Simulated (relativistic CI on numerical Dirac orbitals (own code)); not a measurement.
## What each ingredient does to the levels of Np18+

Base calculation: Dirac-Coulomb-Breit CI, separate exchange-only KLI orbitals for each configuration, model QED (radiative potential, 1s self-energy scaled to tabulated hydrogen-like ionisation energies), unscaled Slater integrals.

Configurations in the expansion (outside the closed core [Kr] 4d10): 4f¹⁴5s²5p⁶5d⁷, 4f¹⁴5s²5p⁶5d⁶5f, 4f¹⁴5s²5p⁵5d⁸, 4f¹⁴5s²5p⁶5d⁶6s, 4f¹⁴5s²5p⁴5d⁹, 4f¹⁴5s²5p⁶5d⁶5g, 4f¹⁴5s5p⁶5d⁸, 4f¹⁴5s²5p⁶5d⁶6p, 4f¹⁴5s²5p⁶5d⁵6s², 4f¹⁴5s²5p⁶5d⁵5f6s, 4f¹⁴5s²5p⁶5d⁶6d, 4f¹⁴5p⁶5d⁹, 4f¹⁴5s²5p⁶5d⁵6p², 4f¹⁴5s²5p⁶5d⁶7s, 4f¹⁴5s5p⁵5d⁹, 4f¹³5s²5p⁶5d⁸. Levels of other configurations are missing.

Variants: (1) P86 correlation estimate; (2) only the first configuration. Shifts of the energy above 4f¹⁴5s²5p⁶5d⁷ ⁴F9/2, in cm⁻¹, for the lowest level and the first level of each name with at least 55 % of one term (blank where a level changes its place among those of its configuration and J or its character, or is not in the variant):

| Level | Base | Δ(1) | Δ(2) |
| --- | --- | --- | --- |
| 4f¹⁴5s²5p⁶5d⁷ ⁴F9/2 | 0 | 0 | 0 |
| 4f¹⁴5s²5p⁶5d⁷ ⁴F7/2 | 74552 | -1 | -251 |
| 4f¹⁴5s²5p⁶5d⁷ ⁴P5/2 | 93082 | +11 | +1981 |
| 4f¹⁴5s²5p⁶5d⁷ ²H11/2 | 106254 | +6 | -408 |
| 4f¹⁴5s²5p⁶5d⁷ ²F5/2 | 121549 | +22 | +4304 |
| 4f¹⁴5s²5p⁶5d⁷ ²D3/2 | 149628 | +25 | +6387 |
| 4f¹⁴5s²5p⁶5d⁷ ⁴F5/2 | 164137 | +3 | +1267 |
| 4f¹⁴5s²5p⁶5d⁶6s ⁶D7/2 | 859524 | +8085 |  |
| 4f¹⁴5s²5p⁵5d⁸ ⁴G°11/2 | 880825 | +1004 |  |
| 4f¹⁴5s²5p⁶5d⁶6s ⁴H13/2 | 886053 | +8086 |  |
| 4f¹⁴5s²5p⁶5d⁶6s ²F5/2 | 935990 | +8089 |  |

At this charge energies of transitions that change n are usually good to better than 1 %, and those within a shell (Δn = 0) to a few per cent. Terms inside the open d or f shell come out too wide with unscaled integrals, by 10 to 20 % near the neutral atom and by less at high charge.

Ionisation energy from one configuration of each of the two ions, the ground ones as tabulated or assumed: base 437.87 eV; P86 correlation estimate 439.741 eV. The NIST ASD value (theoretical) is 438 ± 3 eV.

LS names give the leading component of a level, which can be under half, so a name can repeat, a term be missing and a line seem to break the LS rules.

Timing: 3 timed runs behind this needed 0.07 to 1.7 s of wall time each, on one thread (processor not recorded).
